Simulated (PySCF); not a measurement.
# C2H6ClSi4: g tensor and hyperfine couplings

Compound: C₂H₆ClSi₄ (doublet state).
Cartesian coordinates in Å at the GFN2-xTB level; atoms count from 1:
```
atom  x, y, z in Å
C1     2.984    0.224   -1.680
C2     2.088    0.590   -0.964
Si3    0.708    1.039    0.185
Si4    0.225   -0.434    1.957
Si5   -1.710   -1.231    0.914
Si6   -1.390    0.432   -0.722
Cl7   -2.757    1.969   -0.539
H8     3.766   -0.077   -2.318
H9     1.032    2.433    0.542
H10    1.226   -1.276    2.641
H11   -2.914   -1.168    1.756
H12   -1.774   -2.592    0.353
H13   -1.488    0.091   -2.143
```

As a line formula: `C#C[Si@@H]1[SiH][SiH2][Si@H]1Cl` [radical].

Method: UKS B3LYP, pcH-1 on C Cl H Si, non-relativistic, mean-field spin-orbit, GIAO in PySCF. Isolated species at its GFN2-xTB geometry (one conformer only). Couplings are sensitive to structure, and on GFN2-xTB geometries they can be far from those on DFT ones, by a factor of two or more for some ions and for spin on atoms past the first row. Stability of the SCF solution: not tested.

```
g1, g2, g3 : 2.00220, 2.00500, 2.00672
g_iso      : 2.00464
Form of g  : rhombic: the two nearest values differ by 38 % of g3 − g1
⟨S²⟩       : 0.7535 (exact 0.7500)
```

Hyperfine couplings atom by atom, in MHz; T1 to T3 are the principal values of the dipolar part:

```
atom  isotope   a_iso  of which spin–orbit      T1    T2    T3  Mulliken spin population
  C1      13C     4.2                  0.0    -2.3  -1.3   3.6                      0.02
  C2      13C    29.8                  0.0    -2.2  -1.2   3.4                      0.00
 Si3     29Si    -3.9                  0.0    -5.8   1.5   4.2                      0.03
 Si4     29Si  -260.0                  0.9  -166.9  82.6  84.3                      0.92
 Si5     29Si     6.1                  0.0    -4.0   0.6   3.4                      0.00
 Si6     29Si   -17.9                  0.0    -2.6   0.8   1.8                      0.01
 Cl7     35Cl     3.8                  0.1    -2.4  -2.3   4.6                      0.01
  H8       1H    -1.0                  0.0    -1.3  -0.4   1.7                      0.00
  H9       1H    15.9                  0.0    -2.1  -1.2   3.3                      0.01
 H10       1H   -10.6                  0.0    -9.7   2.2   7.5                     -0.02
 H11       1H    30.3                  0.0    -2.2  -1.1   3.4                      0.01
 H12       1H    55.8                  0.0    -2.0  -0.5   2.6                      0.03
 H13       1H    -3.1                  0.0    -0.8  -0.7   1.5                      0.00
```

The largest Mulliken spin population is on Si4 (+0.92). The angles at Si4 add up to 342.3°, so it is pyramidal.

Under fast tumbling the dipolar parts average out, and these isotropic splittings remain (the largest six): 1 × 1H (H12, I = 1/2, 2 lines) with 1.99 mT, 1 × 1H (H11, I = 1/2, 2 lines) with 1.08 mT, 1 × 1H (H9, I = 1/2, 2 lines) with 0.56 mT, 1 × 1H (H10, I = 1/2, 2 lines) with 0.38 mT, 1 × 35Cl (Cl7, I = 3/2, 4 lines) with 0.13 mT and 1 × 1H (H13, I = 1/2, 2 lines) with 0.11 mT.

Main isotope only: 35Cl (natural samples also hold 24 % 37Cl, magnetic too, which adds its own pattern).

The 29Si coupling of Si4 (-260.0 MHz) shows only in satellite lines or after enrichment, since that isotope makes up about 4.7 % of natural silicon.

The 13C coupling of C2 (29.8 MHz) shows only in satellite lines or after enrichment, since that isotope makes up about 1.07 % of natural carbon.

The run took 92 s (with the writing of density and orbital grids) on one thread, INTEL XEON PLATINUM 8581C at 2.30 GHz (x86_64), no GPU, on a shared host, and the process peaked at 1.0 GiB of memory.

Hardware: one thread of Intel Xeon Platinum 8581C. The machine was shared with other jobs.
